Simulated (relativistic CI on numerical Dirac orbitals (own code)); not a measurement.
**Cn2+: what numerical and physical settings do to a radial Dirac CI calculation**

Reference input:

```
atom Cn  Z=112  charge=2  electrons=110
nucleus A=285  rms_radius_fm=6.0716
hamiltonian dirac-coulomb  breit=on  qed=on  c_scale=1
orbitals kli  potential=per-configuration
slater_scale 1
correlation none
mixing on
grid step=0.0125 r_max=107.9
scf mixing=0.4 start=green max_iterations=150 tolerance=2e-08 node_fill=0.05
configurations
  [Rn] 5f14 6d9 7s
  [Rn] 5f14 6d10
  [Rn] 5f14 6d8 7s2
  [Rn] 5f14 6d9 7p
  [Rn] 5f14 6d7 7s2 7p
end
```

Computed lowest total energy -47190.31675 Ha, first excitation 509.7 cm⁻¹, 68 SCF steps. Runs with settings changed; * marks those that are bad on purpose (the QED terms keep the true α when c is scaled):

| Changed | Outcome | Lowest level | ΔE (Ha) | First excitation (cm⁻¹) | SCF steps | Message |
| --- | --- | --- | --- | --- | --- | --- |
| start potential bare, SCF tolerance 1e-06, SCF mixing 0.05 | converged | 6d9 7s 3D_3 | -1.04e-06 | 509.8 | 215 |  |
| Breit term off, node fill of the KLI weights 0 | converged | 6d9 7s 3D_3 | -79.7 | 262.6 | 70 |  |
| SCF tolerance 1e-10 | converged | 6d9 7s 3D_3 | -4.47e-09 | 509.7 | 82 |  |
| node fill of the KLI weights 0.2, start potential thomas-fermi, speed of light × 0.8 | converged | 6d7 7s2 7p 5D°_4 | -9110 | 8823.9 | 60 |  |
| SCF tolerance 1e-14 * | not converged |  |  |  | 79 | SCF of 1s2 2s2 2p6 3s2 3p6 3d10 4s2 4p6 4d10 4f14 5s2 5p6 5d10 5f14 6s2 6p6 6d9 7s did not converge |
| SCF mixing 1.8 * | converged | 6d9 7s 3D_3 | -1.55e-09 | 509.7 | 106 |  |

With so few configurations and no correlation, terms lie too far apart (by 10 to 50 % near neutrality), their order can be wrong, and levels of other configurations are missing.
